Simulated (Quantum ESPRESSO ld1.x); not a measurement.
Q: All-electron atom: Cm2+ in [Rn] 5f8. Method: Dirac Kohn-Sham, PBEsol, spin-unpolarised, spherical densities, point nucleus; open shells are shared between the two j in proportion to 2j + 1; speed of light set to 1370.36 atomic units (10 times the physical value, a model run); computed with ld1.x of Quantum ESPRESSO 7.5. Some entries of the table are withheld. Estimate them.

orbital     occ.  eigenvalue (eV)  <r> (bohr)  <1/r> (bohr^-1)
1s1/2          2          -109867     0.01572            95.66
2s1/2          2         -19241.8     0.06569            22.74
2p1/2          2         -18645.2     0.05534            22.79
2p3/2          4         -18612.3     0.05544            22.73
3s1/2          2         -4922.78      0.1631            8.981
3p1/2          2         -4628.09      0.1545            8.949
3p3/2          4         -4620.58      0.1546            8.934
3d3/2          4         -4070.24      0.1337            8.891
3d5/2          6         -4068.13      0.1338            8.886
4s1/2          2         -1274.89      0.3455            4.099
4p1/2          2         -1136.80      0.3441            4.026
4p3/2          4         -1134.82      0.3444            4.021
4d3/2          4         -876.972         (1)            3.877
4d5/2          6         -876.464         (2)            3.875
4f5/2          6         -517.582         (3)            3.655
4f7/2          8         -517.429         (4)            3.654
5s1/2          2         -285.415      0.7049            1.929
5p1/2          2         -230.479      0.7322            1.840
5p3/2          4         -229.990      0.7329            1.838
5d3/2          4         -133.349      0.8075            1.637
5d5/2          6         -133.244      0.8077            1.637
6s1/2          2         -49.1136       1.600           0.8044
6p1/2          2         -34.1991       1.803           0.7081
6p3/2          4         -34.1274       1.805           0.7072
5f5/2    3.42857         -22.6530       1.155            1.148
5f7/2    4.57143         -22.6370       1.156            1.148

A: 
(1) 4d3/2 <r> (bohr): 0.3389
(2) 4d5/2 <r> (bohr): 0.3390
(3) 4f5/2 <r> (bohr): 0.3226
(4) 4f7/2 <r> (bohr): 0.3226

Time and hardware: the calculation behind this took 1 s (wall time) on one thread (processor not recorded).
